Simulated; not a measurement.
C₂H₇OSi, doublet, at a GFN2-xTB geometry; HF/6-31G.

A correct input:

The input:
Input:
```yaml
crystal:
  periodic: [false, false, false]
  atoms:
    - {symbol: C, position_ang: [1.55954224, -0.85483146, -0.06057851]}
    - {symbol: Si, position_ang: [-0.00409954, 0.11042766, 0.41990388]}
    - {symbol: C, position_ang: [-1.61548157, -0.77735125, -0.08781307]}
    - {symbol: O, position_ang: [0.14749450, 1.52106607, -0.41685221]}
    - {symbol: H, position_ang: [2.45557952, -0.30805525, 0.21258839]}
    - {symbol: H, position_ang: [1.59245114, -1.82297485, 0.42837687]}
    - {symbol: H, position_ang: [1.58487872, -1.01660238, -1.13671739]}
    - {symbol: H, position_ang: [-1.65077682, -0.90745530, -1.16930641]}
    - {symbol: H, position_ang: [-2.49888187, -0.21755192, 0.20663270]}
    - {symbol: H, position_ang: [-1.68428893, -1.75985196, 0.36611303]}
    - {symbol: H, position_ang: [-0.58588832, 2.11107204, -0.56117454]}
basis:
  gaussian:
    orbitals: 6-31G
hamiltonian:
  xc: hf
magnetization: {spin_polarized: true, initial_magnetization: 1}
```

It converges to -443.50542 Eh.

Edit:
```diff
 magnetization: {spin_polarized: true, initial_magnetization: 1}
+scf:
+  occupations: {method: fixed}
```

**Question.** What happens when this is run?

**Answer.** A plane-wave key was typed in a Gaussian-basis run. The program stops before any SCF cycle: `Error: invalid value for 'basis.gaussian': such a run doesn't read scf.occupations; remove what it names`.

Edit:
```diff
 crystal:
-  periodic: [false, false, false]
   atoms:
```

**Question.** What does the program do after this edit?

**Answer.** periodic was left out. The program stops before any SCF cycle: `Error: YAML parse error: error: line 2 column 3: crystal: missing field 'lattice' (a structure is typed as 'lattice' and 'atoms', a molecule's as 'atoms' in Å alone, or read from a run's directory, 'checkpoint')`.

Edit:
```diff
 magnetization: {spin_polarized: true, initial_magnetization: 1}
+accuracy: tight
```

**Question.** What does the program do after this edit?

**Answer.** accuracy has a value that isn't offered. The program stops before any SCF cycle: `Error: YAML parse error: error: line 21 column 1: unknown variant 'tight', expected one of low, medium, high`.

Edit:
Input:
```diff
   gaussian:
-    orbitals: 6-31G
+    orbital: 6-31G
 hamiltonian:
```

**Question.** Predict the outcome of the edited job.

**Answer.** A key is misspelt. The program stops before any SCF cycle: `Error: YAML parse error: error: line 17 column 5: unknown field 'orbital', expected one of orbitals, fitting, final_grid, nuclear_model, ghost_atoms, point_charges, symmetry_tolerance_ang, pivot_positions_ang, initial_orbitals, maximum_overlap, occupation`.
